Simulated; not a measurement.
Starting geometry of a relaxation: H8O3Si3 (intended: SMILES O[SiH2]O[Si@H](O)[SiH3]), positions of Si2 and O3 exchanged.

```xyz
14

O     -1.1371    -2.0706     0.0617
Si    -0.7113     0.4233     1.3022
O     -1.7693    -0.4911     0.2909
Si     0.5330     1.1007     0.3135
O     -0.1321     2.0367    -0.9649
Si     1.9110    -0.4640    -0.5067
H     -0.9478    -2.3995     0.9763
H     -3.0758    -0.5991     0.9566
H     -1.9923     0.1493    -1.0155
H      1.3474     1.9883     1.1565
H     -0.6623     2.7388    -0.5105
H      1.1804    -1.3147    -1.4575
H      2.4253    -1.2871     0.5976
H      3.0309     0.1890    -1.2002
```
Charge 0, spin multiplicity 1.

Q: What does the optimisation end at, by PBE0/def2-TZVP, restricted?

A: After 35 energy evaluations the energy has fallen by 352.1 kcal/mol and it rearranges. Against the start: Newly counted as bonds: O1–Si2 (2.82 → 1.70 Å), O3–H8 (1.47 → 0.97 Å), O3–H9 (1.47 → 0.99 Å). The end point (C1): minimum.

Final geometry:
```xyz
14

O     -1.0373    -1.9038     0.8582
Si    -1.1613    -0.4559     1.7494
O     -2.4833     0.2600     0.3539
Si     0.4986     0.8044     0.4466
O     -0.5407     1.6008    -0.6564
Si     2.1504    -0.3683    -0.7466
H     -1.3906    -2.6529     1.3424
H     -2.6099    -0.5217    -0.2026
H     -1.9875     0.9209    -0.1994
H      1.2022     1.8784     1.2192
H     -0.2240     2.3599    -1.1475
H      1.5406    -1.4015    -1.6271
H      3.0625    -1.0470     0.2163
H      2.9801     0.5266    -1.6065
```

Another start of this set ends 80.8 kcal/mol lower at this level (the intended structure, SMILES O[SiH2]O[Si@H](O)[SiH3]; C1). Bonds are judged by distance (1.2 times the sum of covalent radii, 1.32 for bridging hydrogen, 1.5 where pieces are held stiffly; atoms across a flat four-ring of two O, N, S or halogen bridges, and doubly bridged s-block atoms, are not joined).
